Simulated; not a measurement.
The numbers below are computed, except where a source is named.
Neutral seaborgium, 106 electrons, occupied as [Rn] 5f14 6d4 7s2. Code: a radial shooting solver on a logarithmic mesh with Libxc functionals. Model: Dirac Kohn-Sham, PBE, spin-unpolarised, spherical densities, finite nucleus; open shells fill j = l - 1/2 first; Fermi nuclear charge, rms radius 5.97 fm (estimated from 0.836 A^(1/3) + 0.57 fm).

Normalised radial functions P(r) = r R(r) (large component), r in bohr:

| r | 5f7/2 |
|---|---|
| 0.0004731 | 0.0000 |
| 0.0006463 | 0.0000 |
| 0.0008901 | 0.0000 |
| 0.001216 | 0.0000 |
| 0.001675 | 0.0000 |
| 0.002288 | 0.0000 |
| 0.00315 | 0.0000 |
| 0.004304 | 0.0000 |
| 0.005927 | 0.0000 |
| 0.008097 | 0.0001 |
| 0.01115 | 0.0005 |
| 0.01523 | 0.0015 |
| 0.02098 | 0.0044 |
| 0.02866 | 0.0126 |
| 0.03947 | 0.0343 |
| 0.05392 | 0.0838 |
| 0.07426 | 0.1871 |
| 0.1014 | 0.3537 |
| 0.1397 | 0.5543 |
| 0.1909 | 0.6438 |
| 0.2628 | 0.4254 |
| 0.3591 | -0.1481 |
| 0.4945 | -0.8325 |
| 0.6756 | -1.1667 |
| 0.9303 | -1.0247 |
| 1.271 | -0.6506 |
| 1.75 | -0.3039 |
| 2.391 | -0.1080 |
| 3.293 | -0.0264 |
| 4.499 | -0.0043 |
| 6.195 | -0.0004 |
| 8.464 | 0.0000 |

5f7/2: eigenvalue -26.499 eV, 1 radial node at r = 0.335 bohr, <r> = 0.878 bohr, 90 % of the charge inside 1.36 bohr.

Time and hardware: the run behind this took 0.24 s of wall time on one thread (processor not recorded).
